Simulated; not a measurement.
Compare A (`CC([SiH3])=C=N`) with its isomer B (`NC#CC[SiH3]`).

Program: an electronic-structure code. Geometries: PBE0-D4/def2-TZVP. ΔE: electronic, gas phase. CCSD(T)/CBS is the MP2 limit (def2-TZVPP, def2-QZVPP) plus CCSD(T) − MP2 in def2-TZVPP, frozen cores. Functionals use def2-TZVPP. B3LYP here is the variant with VWN-RPA as its local correlation; programs differ in this. One conformer a species, not always the lowest.

(1) Which is lower in electronic energy at CCSD(T)/CBS, and by how much? (An estimate is asked.)

(2) Give E(B) − E(A) in kJ/mol with CCSD/def2-TZVPP, B3LYP, B2PLYP, LDA (SPW92), MP2/def2-TZVPP, BLYP-D4, B3LYP-D4. (An estimate is asked.)

(3) Does the order hold for the free energy at 298.15 K (harmonic terms from PBE0-D4)? (Best estimate.)

Largest T1 diagnostic: 0.014.

Results:

(1) The calculation gave: A, by 65.9 kJ/mol.

(2) The program gave: CCSD/def2-TZVPP 65.8, B3LYP 73.2, B2PLYP 70.7, LDA (SPW92) 69.2, MP2/def2-TZVPP 64.3, BLYP-D4 84.7, B3LYP-D4 77.0. None reverses the order clearly.

(3) The program gave: Yes: G(B) − G(A) = +64.8 kJ/mol, for one conformer each.

From BLYP to BHLYP (50 % exact exchange), in def2-TZVPP and without D4, E(B) − E(A) moves by −13.2 kJ/mol. The D4 term adds +3.8 kJ/mol with B3LYP and +2.1 kJ/mol with PBE0; it sums over pairs of atoms, weighted by their polarisabilities, and B3LYP, whose exchange is more repulsive, gets the larger term.

Wall-clock times of runs on species here (12 atoms): BLYP-D4/def2-TZVPP single point (2 runs), 0.95 to 1.8 s each; B3LYP-D4/def2-TZVPP single point (2 runs), 1.9 to 3.8 s each; PBE0-D4/def2-TZVP relaxation (2 runs), 13 to 25 s each; PBE0-D4/def2-TZVP vibrational analysis (2 runs), 71 s to 2.2 min each. They ran on 4 threads of AMD EPYC 7B13 (where recorded). Some hosts were shared, so the times are rough. The program was a development build.
